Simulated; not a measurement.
A set of 12 reactions (ligand exchange), with CCSD(T)/CBS values in kJ/mol:

| reaction | ΔE |
| --- | --- |
| `C[NH][Ga]([NH2])[Cl]` + H₂S → `C[NH][Ga]([SH])[Cl]` + NH₃ | -53.0 |
| `C[NH][Ga]([NH2])[Cl]` + CH₃OH → `C[O][Ga]([NH2])[Cl]` + CH₃NH₂ | -14.4 |
| `N=C[SiH2][GaH2]` + NH₃ → `N=C[SiH2]N` + `[GaH3]` | 33.7 |
| `CN[SiH2][SeH]` + PH₃ → `P[SeH]` + `CN[SiH3]` | 62.2 |
| `CB([SiH3])Br` + H₂S → `CB(S)Br` + SiH₄ | -98.2 |
| `O[SiH]([GaH2])CF` + H–F → `O[SiH](F)CF` + `[GaH3]` | -142.3 |
| `O[Si](O)(O)[O][Ti]([OH])([OH])[OH]` + `O[SiH2]S` → `O[SiH2]S[Si](O)(O)O` + `[OH][Ti]([OH])([OH])[OH]` | 73.7 |
| `N=[C](Cl)[Ga]([F])[Cl]` + `CC(C)(C)O` → `CC(C)(C)[O][Ga]([F])[Cl]` + `N=CCl` | -57.1 |
| `O[Si](O)(O)[O][Ti]([OH])([OH])[OH]` + `CCS` → `CCS[Si](O)(O)O` + `[OH][Ti]([OH])([OH])[OH]` | 83.7 |
| `C[C](=N)[InH2]` + `N=C=O` → `O=C=[N][InH2]` + `CC=N` | -102.4 |
| `[CH3][SnH]([OH])[CH]=O` + HI → `O=[CH][SnH]([OH])[I]` + CH₄ | -137.9 |
| `BC=C(C)C` + `[NH2][AlH][OH]` → `B[O][AlH][NH2]` + `C=C(C)C` | -113.2 |

Program: an electronic-structure code. Geometries: PBE0-D4/def2-TZVP. ΔE: electronic, gas phase. CCSD(T)/CBS adds triple-zeta CCSD(T) − MP2 to the extrapolated MP2 energy (def2 sets, frozen cores). This one scheme is used for every species. DFT in def2-TZVPP. B3LYP here is the variant with VWN-RPA as its local correlation; programs differ in this. def2 core potentials past Kr. For Br, Ga, I, In, Se, Sn, Ti outer-core shells are correlated without core-valence functions, which leaves a few kJ/mol of doubt a bond. Scalar relativity is left out up to krypton. Each species was taken in one conformer, which may not be the lowest. Close contacts that the SMILES don't draw, and that count in the energies: Ga···N 2.14 Å in `N=C[SiH2][GaH2]`; In···N 2.55 Å in `C[C](=N)[InH2]`.

Problem. Give the mean, mean absolute and largest difference (level minus CCSD(T)/CBS, kJ/mol) for: PBE-D4, r2SCAN-D4, PBE0-D4, ωB97M-V, B2PLYP, r2SCAN, PBE0, B3LYP, MP2/def2-TZVPP, SCS-MP2/def2-TZVPP, HF/def2-QZVPP, MP2/def2-QZVPP, SCS-MP2/def2-QZVPP, HF/CBS(def2). (Best estimate.)

Solution. The program gave:
| level | mean | mean absolute | largest |
| --- | --- | --- | --- |
| PBE-D4 | 0.1 | 10.5 | -21.9 |
| r2SCAN-D4 | -2.9 | 4.8 | -9.8 |
| PBE0-D4 | -0.9 | 6.4 | -15.3 |
| ωB97M-V | -2.9 | 4.3 | -9.9 |
| B2PLYP | -3.9 | 4.3 | -13.0 |
| r2SCAN | -3.1 | 5.0 | -9.3 |
| PBE0 | -1.3 | 5.2 | -12.1 |
| B3LYP | -4.1 | 5.8 | -17.9 |
| MP2/def2-TZVPP | -2.7 | 3.6 | -11.0 |
| SCS-MP2/def2-TZVPP | -3.7 | 5.8 | -12.6 |
| HF/def2-QZVPP | -10.2 | 18.3 | -47.3 |
| MP2/def2-QZVPP | -3.0 | 3.5 | -10.1 |
| SCS-MP2/def2-QZVPP | -4.1 | 4.9 | -13.6 |
| HF/CBS(def2) | -10.3 | 18.5 | -47.8 |

The largest T1 diagnostic in the set is 0.024, for `[OH][Ti]([OH])([OH])[OH]` (customary mark 0.02).

CCSD(T)/CBS is a level of theory with its own doubt, and the functionals carry their triple-zeta basis error, so these figures describe this set and don't rank the functionals.

Wall times of runs on species here (2 to 17 atoms): PBE-D4/def2-TZVPP single point (42 runs), 0.2 to 12 s each on 2 to 4 threads, plus one NVIDIA H100 GPU for 4 of the runs; B97M-V/def2-TZVPP single point (39 runs), 0.45 to 20 s each on 2 to 4 threads, plus one NVIDIA H100 GPU for 2 of the runs; MP2/def2-QZVPP single point (28 runs), 3.8 to 65 s each on 2 to 4 threads, plus one NVIDIA H100 GPU for 5 of the runs; PBE0-D4/def2-TZVP vibrational analysis (37 runs), 1.2 s to 6.8 min each on 2 to 4 threads, plus one NVIDIA H100 GPU for 2 of the runs. They ran on various AMD EPYC, Arm Neoverse and Intel Xeon processors (where recorded). Some hosts and some GPUs were shared, so the times are rough. The program was a development build.
